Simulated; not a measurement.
Question: The neptunium ion Np0.8+, configuration [Rn] 5f4 6d0.2 7s2 (fractional occupations, a model configuration). All-electron calculation, scalar-relativistic Kohn-Sham, PBE, spin-unpolarised, spherical densities, point nucleus. Program: a radial shooting solver on a logarithmic mesh with Libxc functionals. Some entries of the table are withheld. Estimate them.

| orbital | occ. | eigenvalue (hartree) | <r^2> (bohr^2) |
|---|---|---|---|
| 1s | 2 | -4381.846 | (1) |
| 2s | 2 | -822.8883 | (2) |
| 2p | 6 | -680.5120 | 0.003405 |
| 3s | 2 | -208.7002 | (3) |
| 3p | 6 | -169.3091 | 0.02611 |
| 3d | 10 | -135.8510 | 0.02176 |
| 4s | 2 | -53.72754 | 0.1116 |
| 4p | 6 | -40.87447 | 0.1307 |
| 4d | 10 | -28.18063 | 0.1425 |
| 4f | 14 | -14.79745 | 0.1411 |
| 5s | 2 | -12.19504 | 0.4758 |
| 5p | 6 | -8.20290 | 0.6068 |
| 5d | 10 | -4.06169 | 0.8429 |
| 6s | 2 | -2.05314 | 2.297 |
| 6p | 6 | -1.09543 | 3.528 |
| 5f | 4 | -0.37147 | 2.390 |
| 7s | 2 | -0.32470 | 15.27 |
| 6d | 0.2 | -0.26965 | 9.784 |

Answer: 
(1) 1s <r^2> (bohr^2): 0.0002532
(2) 2s <r^2> (bohr^2): 0.003780
(3) 3s <r^2> (bohr^2): 0.02422

Run time: the run behind this took 0.24 s on one thread (processor not recorded).
